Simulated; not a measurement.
Relaxation of C4H15AlSi (21 atoms, charge 0, multiplicity 1), to a largest force component of 0.03 eV/Å in at most 50 steps.

The calculation used RHF/6-31G* in the program.

```xyz
21
Properties=species:S:1:pos:R:3:forces:R:3
Al 0.130 -0.810 -0.511 -0.07 0.97 -0.89
H 0.152 0.413 1.969 0.07 1.28 -0.01
C 1.848 -0.001 -1.110 0.04 0.02 0.05
H 2.419 -0.783 -1.616 0.01 0.01 -0.01
H 1.656 0.755 -1.871 0.00 0.01 -0.01
C 2.736 0.610 -0.005 -0.04 -0.04 -0.03
H 3.681 0.969 -0.402 0.03 0.00 -0.01
H 2.253 1.458 0.474 -0.01 0.00 0.01
H 2.968 -0.112 0.774 0.00 0.01 -0.02
C -1.606 -0.047 -1.134 0.04 -0.02 0.02
H -2.434 -0.658 -0.778 -0.01 0.00 0.00
H -1.746 0.929 -0.663 0.01 -0.01 0.00
C -1.721 0.126 -2.661 -0.01 0.01 0.01
H -2.671 0.569 -2.947 -0.01 0.00 0.00
H -0.937 0.767 -3.053 0.00 0.00 0.00
H -1.647 -0.826 -3.181 0.00 -0.01 -0.01
Si 0.165 -2.701 0.906 0.02 -1.31 0.61
H -0.034 -3.994 0.201 0.02 -0.01 0.00
H 1.445 -2.819 1.649 0.01 -0.01 0.02
H -0.903 -2.626 1.934 -0.03 0.00 0.02
H 0.110 -0.285 2.044 -0.08 -0.93 0.27
```

Question: Where does it end, and by what steps?

Answer: The forces met the threshold. The force dipped under the threshold on the way, but the program's further checks kept it going. After 27 steps the energy has fallen by 0.284 eV; H21 moved furthest, 1.68 Å.

```
step  energy less start (eV)  largest force component (eV/Å)  accepted
   0                  0.0000                           1.307       yes
   1                 -0.1679                           0.141       yes
   2                 -0.2066                           0.110       yes
   3                 -0.2302                           0.067       yes
   4                 -0.2428                           0.086       yes
   5                 -0.2504                           0.085       yes
   6                 -0.2551                           0.099       yes
   7                 -0.2577                           0.069       yes
   8                 -0.2593                           0.043       yes
   9                 -0.2602                           0.073       yes
  10                 -0.2613                           0.085       yes
  11                 -0.2625                           0.066       yes
  12                 -0.2633                           0.161       yes
  13                 -0.2660                           0.100       yes
  14                 -0.2677                           0.043       yes
  15                 -0.2689                           0.006       yes
  16                 -0.2681                           0.199        no
  17                 -0.2714                           0.024       yes
  18                 -0.2727                           0.089       yes
  19                 -0.2742                           0.065       yes
  20                 -0.2730                           0.171        no
  21                 -0.2758                           0.053       yes
  22                 -0.2780                           0.062       yes
  23                 -0.2790                           0.095       yes
  24                 -0.2807                           0.046       yes
  25                 -0.2825                           0.023       yes
  26                 -0.2791                           0.225        no
  27                 -0.2841                           0.029       yes
```

```xyz
21
Properties=species:S:1:pos:R:3
Al 0.137 -0.895 -0.624
H -0.264 1.526 2.816
C 1.739 0.133 -1.196
H 2.019 -0.235 -2.188
H 1.440 1.169 -1.369
C 2.974 0.100 -0.280
H 3.802 0.670 -0.696
H 2.757 0.519 0.700
H 3.329 -0.915 -0.120
C -1.640 -0.518 -1.436
H -2.145 -1.466 -1.632
H -2.255 -0.041 -0.667
C -1.660 0.348 -2.708
H -2.673 0.519 -3.065
H -1.210 1.322 -2.537
H -1.109 -0.120 -3.520
Si 0.273 -2.707 1.083
H 0.014 -4.036 0.471
H 1.590 -2.799 1.759
H -0.746 -2.531 2.149
H -0.508 0.889 3.077
```

Whether the end is a true minimum wasn't checked by a vibrational analysis.

The run took 5.7 min on 2 threads of Intel(R) Xeon(R) Processor @ 2.50GHz (Skylake/Cascade Lake) (shared host), peak memory 0.33 GiB.
